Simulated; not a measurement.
CHN2, SMILES `N#C[NH+]` (excited singlet) (charge 1, multiplicity 1). This singlet is an excited state, 0.95 eV above the relaxed triplet at the level frozen-core fic-MRCISD+Q@CASSCF(2e,2o)/cc-pVTZ.

Cartesian coordinates (Å):
```xyz
4

N      1.6826     0.0858     0.0736
C      0.4673     0.0745     0.0968
N     -0.7537     0.1522     0.2494
H     -1.3961    -0.3125    -0.4198
```
Charge +1, spin multiplicity 1.

The restricted HF start is unstable towards unrestricted orbitals.

### Question
Give the natural occupations of the active orbitals, the CASSCF energy and the corrected energy for frozen-core SC-NEVPT2@CASSCF(2e,2o)/cc-pVTZ // PBE0-D3(BJ)/def2-TZVP.

### Answer

| Property | Value |
|---|---|
| natural occupations | 1.85, 0.15 |
| CASSCF energy | -146.9577 Ha |
| corrected energy | -147.4079 Ha |
